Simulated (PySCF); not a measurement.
## How methods differ on the ionisation energy of Es⁹³⁺

Es⁹³⁺ [He] 2s2 2p2 (3P) → Es⁹⁴⁺ [He] 2s2 2p1 (2P), as a difference of total energies. All numbers are calculated (PySCF 2.14, scalar relativity by spin-free X2C-1e, in an even-tempered Gaussian basis (18 s from 87 bohr⁻², ratio 2.2; 13 p from 110 bohr⁻², ratio 2.2; 5 d from 410 bohr⁻², ratio 2.4; 5 f from 620 bohr⁻², ratio 2.4; 4 g from 930 bohr⁻², ratio 2.4)). Correlated levels: nothing frozen; virtual orbitals above 40 to 60 times the deepest correlated orbital energy dropped. The calculations carry no spin-orbit coupling.

```tsv
method	ionisation energy (eV)
UHF	33358.9
MP2 (all electrons)	33359.5
SCS-MP2 (all electrons)	33359.2
CCSD (all electrons)	33359.5
CCSD(T) (all electrons)	33359.5
```

Spin-orbit coupling is strong in these open shells (close to jj coupling). The scalar numbers leave it out and a first-order estimate fails, so it can dominate the gap to the real levels.

For this ion Breit and QED terms and the two-electron picture change, all absent here, outweigh the differences among the correlated methods.

For comparison: 37400 ± 400 eV (theoretical estimate listed by NIST; NIST Atomic Spectra Database, ionization energies).
